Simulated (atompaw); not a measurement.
Scattering properties, PAW (atompaw) potential for gallium

* Element: Ga
* Generator: atompaw 4.2.0.5
* Type: PAW
* Functional: PBE
* Relativity: scalar-relativistic
* Frozen core: [Ar] 3d10
* Valence charge: 3
* Reference configuration: 4s2 4p1
* Partial waves: 4s (bound): rc 2.60 bohr; 4s channel at 3.4 Ry: rc 2.60 bohr; 4p (bound): rc 2.60 bohr; 4p channel at 0.35 Ry: rc 2.60 bohr; 4d channel at 0.3 Ry: rc 2.60 bohr; 4d channel at 1.5 Ry: rc 2.60 bohr
* Local potential: vpsmatchnc scheme with l = 3 at -0.5 Ry, radius 1.90 bohr
* Core correction: smooth core density matched at 1.85 bohr
* Augmentation charge: besselshape compensation charge, radius 2.40 bohr; PAW radius 2.60 bohr; waves and projectors: custom polynom2 7 10 vanderbiltortho

The phase is arctan(r·u′/u) with u = r·R(r), unwrapped; energies in Ry, scanned from -3 to 5 Ry. A pole is an energy at which the radial function vanishes at the test radius. The pseudo phase is shifted by a multiple of π to meet the all-electron one at the reference energy, and phase errors are pseudo minus all-electron; the curves can meet again beyond the range given. Levels narrower than the energy grid can be missing from the lists of poles.

For each channel, where are the poles, and over which energies does the pseudopotential scatter like the atom?

```csv
channel,radius (bohr),reference energy (Ry),"poles, all-electron","poles, pseudo",unbroken range about the reference energy with phases within 0.05 rad,phase error 1 Ry above the reference energy (rad)
s,2.62,-0.66,0.42,"0.32, 1.79",below 1.0,-0.022
p,2.62,-0.19,1.50,"1.49, 3.96",below 2.8,-0.000
d,2.62,0.30,"-1.37, 3.44",2.63,-1.2 to 2.4,-0.002
```

Phases in the p channel:

| E (Ry) | all-electron | pseudo |
| --- | --- | --- |
| -3.00 | 1.326 | 1.325 |
| -2.52 | 1.297 | 1.296 |
| -2.04 | 1.255 | 1.255 |
| -1.56 | 1.190 | 1.189 |
| -1.08 | 1.065 | 1.065 |
| -0.60 | 0.751 | 0.751 |
| -0.12 | -0.274 | -0.274 |
| 0.36 | -1.153 | -1.153 |
| 0.84 | -1.421 | -1.421 |
| 1.32 | -1.540 | -1.541 |
| 1.80 | -1.616 | -1.619 |
| 2.28 | -1.678 | -1.690 |
| 2.76 | -1.742 | -1.792 |
| 3.24 | -1.824 | -2.237 |
| 3.72 | -1.958 | -4.575 |
| 4.20 | -2.256 | -4.782 |
| 4.68 | -3.116 | -4.882 |

Run time: the atompaw run behind this took 8.3 s of wall time on one thread (processor not recorded).
